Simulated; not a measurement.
```yaml
crystal:
  periodic: [false, false, false]
  atoms:
    - {symbol: Hf, position_ang: [0.510037, -0.139042, -1.768204]}
    - {symbol: C, position_ang: [-0.211101, 0.799357, 0.489460]}
    - {symbol: Se, position_ang: [-1.860290, 1.187288, 0.640020]}
    - {symbol: C, position_ang: [-2.745624, -0.386250, 1.464296]}
    - {symbol: C, position_ang: [1.013701, 1.598432, 0.215980]}
    - {symbol: C, position_ang: [2.257757, 0.655649, 0.136445]}
    - {symbol: C, position_ang: [1.819593, -0.615791, 0.332397]}
    - {symbol: C, position_ang: [0.501194, -0.628953, 0.810430]}
    - {symbol: H, position_ang: [-3.790236, -0.192287, 1.416641]}
    - {symbol: H, position_ang: [-2.027326, -0.688849, 2.234702]}
    - {symbol: H, position_ang: [-2.527509, -1.147726, 0.692867]}
    - {symbol: H, position_ang: [0.795538, 2.516678, -0.146791]}
    - {symbol: H, position_ang: [3.099987, 1.167262, -0.389793]}
    - {symbol: H, position_ang: [2.505978, -1.422929, 0.469022]}
    - {symbol: H, position_ang: [0.085688, -1.517920, 1.033073]}
    - {symbol: Cl, position_ang: [2.365909, -1.204568, -2.928522]}
    - {symbol: Cl, position_ang: [-0.040848, 1.671017, -3.020079]}
    - {symbol: Cl, position_ang: [-1.292618, -1.878764, -1.716464]}
basis:
  gaussian: {orbitals: def2-SVPD}
hamiltonian: {xc: {name: B3LYP5}}
scf: {lower_state_search: off}
output: {forces: true}
```

```sh
$ dft run in.yaml --threads 2 --pin off --events-out ev --progress --plain --max-ram 32768MiB --backend cuda --devices 0, --max-vram 18GiB
```

Output, abridged:

```
Functional definition: B3LYP5
3212 factors; integrals over basis functions are off by at most 9.6e-4 eV
mean field evaluation 1: about -110513.2126 eV, gradient 7.7e1 eV
mean field evaluation 2: about -110439.4617 eV, gradient 1.9e2 eV
mean field evaluation 4: about -110527.4818 eV, gradient 2.3e1 eV
mean field evaluation 8: about -110528.8526 eV, gradient 7.6e-1 eV
mean field evaluation 16: about -110528.9748 eV, gradient 1.4e-3 eV
mean field -110528.97477653 eV, -4061.8649038075 hartree, gradient 7.1e-6 eV, S^2 0.000000; 0 other end points of the search recorded, 0 dependent functions left out
reference -110528.97515269 eV, -4061.8649176310 hartree; 70, 70 occupied and 263, 263 virtual orbitals, 3212 factors
Total energy: -110528.97515269 eV, -4061.8649176310 hartree
Atom 0 at     0.510037    -0.139042    -1.768204 Å, force     0.576362    -2.210969     2.236055 eV/Å
Atom 1 at    -0.211101     0.799357     0.489460 Å, force     9.738886    -5.069666     1.193932 eV/Å
Atom 2 at    -1.860290     1.187288     0.640020 Å, force    -5.837014     2.607795     0.338746 eV/Å
Atom 3 at    -2.745624    -0.386250     1.464296 Å, force     3.262701    -0.882534    -2.302368 eV/Å
Atom 4 at     1.013701     1.598432     0.215980 Å, force    -0.319965    -6.082411     0.314320 eV/Å
Atom 5 at     2.257757     0.655649     0.136445 Å, force    -2.373253     6.180138    -2.495528 eV/Å
Atom 6 at     1.819593    -0.615791     0.332397 Å, force     0.142657    -0.728377     2.027971 eV/Å
Atom 7 at     0.501194    -0.628953     0.810430 Å, force    -0.847167     4.833312    -2.745124 eV/Å
Atom 8 at    -3.790236    -0.192287     1.416641 Å, force    -0.987478     0.221969     1.109401 eV/Å
Atom 9 at    -2.027326    -0.688849     2.234702 Å, force    -1.207014     0.207675     1.125185 eV/Å
Atom 10 at    -2.527509    -1.147726     0.692867 Å, force    -0.462431    -0.092694     0.003337 eV/Å
Atom 11 at     0.795538     2.516678    -0.146791 Å, force     0.481775     3.577812    -1.076270 eV/Å
Atom 12 at     3.099987     1.167262    -0.389793 Å, force    -0.040014    -1.129539     0.776684 eV/Å
Atom 13 at     2.505978    -1.422929     0.469022 Å, force     0.281462    -0.900924    -0.241456 eV/Å
Atom 14 at     0.085688    -1.517920     1.033073 Å, force    -2.135387    -2.952930     0.996511 eV/Å
Atom 15 at     2.365909    -1.204568    -2.928522 Å, force    -0.466505     0.266635     0.154536 eV/Å
Atom 16 at    -0.040848     1.671017    -3.020079 Å, force    -0.502212     1.452106    -1.125815 eV/Å
Atom 17 at    -1.292618    -1.878764    -1.716464 Å, force     0.694595     0.702604    -0.290116 eV/Å
Dipole moment:    -0.133941     0.217536     0.809287 e Å
Checks for a lower state left out: stability, starts, cluster_reference, orbital_swaps, neighbouring_geometries, increment
```

Run time 14 s (2 threads of AMD EPYC 7R13 on a shared host and a share (18 GiB) of an NVIDIA H100 80GB HBM3), peak host memory 1.1 GiB.

In the def2 sets Hf takes a core potential; there is no spin–orbit coupling.
